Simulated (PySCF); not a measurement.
**Excitation energy of Lr+ by level of theory**

Lr+ [Rn] 5f14 7s2 (1S) → Lr+ [Rn] 5f13 6d1 7s2 (high-spin determinant), as a difference of total energies. Calculation: PySCF 2.14, in cc-pVDZ-X2C (9s8p6d4f1g, 100 functions); scalar relativity by spin-free X2C-1e. Correlated levels: valence: [Xe] 4f14 5d10 frozen; valence and next inner shell: [Kr] 4d10 4f14 frozen. The calculations carry no spin-orbit coupling.

| method | excitation energy (eV) |
| --- | --- |
| UHF | 10.803 |
| LDA | 12.909 |
| PBE | 12.693 |
| PBE0 | 12.349 |
| r2SCAN | 12.193 |
| MP2 (valence) | 13.330 |
| SCS-MP2 (valence) | 13.018 |
| MP2 (valence and next inner shell) | 13.087 |
| SCS-MP2 (valence and next inner shell) | 12.770 |

**Question.** How much does correlation contribute at MP2 (valence and next inner shell)?

**Answer.** 13.087 − (10.803) = 2.284 eV, measured against UHF.

A first-order spin-orbit estimate (lowest level to lowest level, LS coupling) adds -0.732 eV.

One determinant can mix LS terms or lose the atom's symmetry, so its energy needn't be that of a pure term.
